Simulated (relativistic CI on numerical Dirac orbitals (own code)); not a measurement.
One change at a time: Bk³¹⁺

Base calculation: Dirac-Coulomb-Breit CI, KLI orbitals optimised for each configuration, model QED, unscaled Slater integrals.

Configurations in the expansion (outside the closed core [Kr] 4d10): 4f¹⁴5s²5p⁴, 4f¹⁴5s5p⁵, 4f¹⁴5s²5p³5d, 4f¹⁴5p⁶, 4f¹⁴5s5p⁴5d, 4f¹⁴5s²5p³5f, 4f¹⁴5s²5p³5g, 4f¹⁴5s5p⁴5f, 4f¹³5s²5p⁵, 4f¹⁴5p⁵5d, 4f¹⁴5s5p³5d², 4f¹⁴5s²5p³6s, 4f¹⁴5s5p⁴5g, 4f¹⁴5s²5p²5d5f, 4f¹⁴5s²5p³6p, 4f¹⁴5p⁵5f, 4f¹³5s²5p⁴5d, 4f¹⁴5p⁵6s, 4f¹⁴5s5p³5d6s, 4f¹⁴5s5p⁴6s, 4f¹⁴5s²5p³6d, 4f¹⁴5s²5p²5f6s, 4f¹⁴5s²5p²5d², 4f¹⁴5s²5p5d³, 4f¹⁴5s5p²5d³, 4f¹⁴5s²5p5d²5f, 4f¹⁴5s²5p5d²5g, 4f¹⁴5s5p²5d²5f, 4f¹⁴5p⁴5d², 4f¹⁴5p³5d³, 4f¹⁴5p³5d²5f, 4f¹⁴5p³5d²5g, 4f¹⁴5s²5p²6s², 4f¹⁴5s²5p5d6s², 4f¹⁴5s5p²5d6s², 4f¹⁴5s²5p5f6s², 4f¹⁴5s²5p5g6s², 4f¹⁴5s5p²5f6s². Double excitations out of closed p, d and f shells are left out; levels of such configurations are missing from the list, as are those of other unlisted configurations, and high levels can miss mixing partners. These lack a partner that the ground configuration has and come out too high: 4f¹³5s²5p⁴5d, 4f¹⁴5s²5p³6s, 4f¹⁴5s5p⁴5g, 4f¹⁴5s²5p³6p, 4f¹⁴5s5p⁴6s.

Variants: (1) P86 correlation estimate. Shifts of the energy above 4f¹⁴5s²5p⁴ ³P2, in cm⁻¹, for the lowest level and the first level of each name with at least 55 % of one term (blank where a level changes its place among those of its configuration and J or its character, or is not in the variant):

```json
{"Level": "4f¹⁴5s²5p⁴ ³P2", "Base": "0", "Δ(1)": "0"}
{"Level": "4f¹⁴5s²5p⁴ ¹S0", "Base": "51450", "Δ(1)": "+3"}
{"Level": "4f¹⁴5s²5p⁴ ³P1", "Base": "772968", "Δ(1)": "+7"}
{"Level": "4f¹⁴5s²5p⁴ ¹D2", "Base": "797663", "Δ(1)": "+10"}
{"Level": "4f¹⁴5s²5p³5d ³P°0", "Base": "963616", "Δ(1)": "+1653"}
{"Level": "4f¹⁴5s5p⁵ ³P°2", "Base": "1421227", "Δ(1)": "+948"}
{"Level": "4f¹⁴5s²5p⁴ ³P0", "Base": "1591239", "Δ(1)": "+21"}
{"Level": "4f¹⁴5s²5p³5d ³G°5", "Base": "1876903", "Δ(1)": "+1665"}
{"Level": "4f¹⁴5s²5p²5d² ³P0", "Base": "1976305", "Δ(1)": "+3114"}
{"Level": "4f¹⁴5s5p⁵ ³P°0", "Base": "2209426", "Δ(1)": "+982"}
```

At this charge energies of transitions that change n are usually good to better than 1 %, and those within a shell (Δn = 0) to a few per cent.

Ionisation energy from the two ground configurations alone: base 1025.58 eV; P86 correlation estimate 1027.25 eV. The NIST ASD value (theoretical) is 1040 eV.

LS names give the leading component of a level, which can be under half, so a name can repeat, a term be missing and a line seem to break the LS rules.

Of two timed runs behind this, the shorter needed 19 s of wall time and the longer 20 s, on one thread of Intel Xeon 6975P-C (Granite Rapids). The hosts were shared with other jobs, which can slow a run.
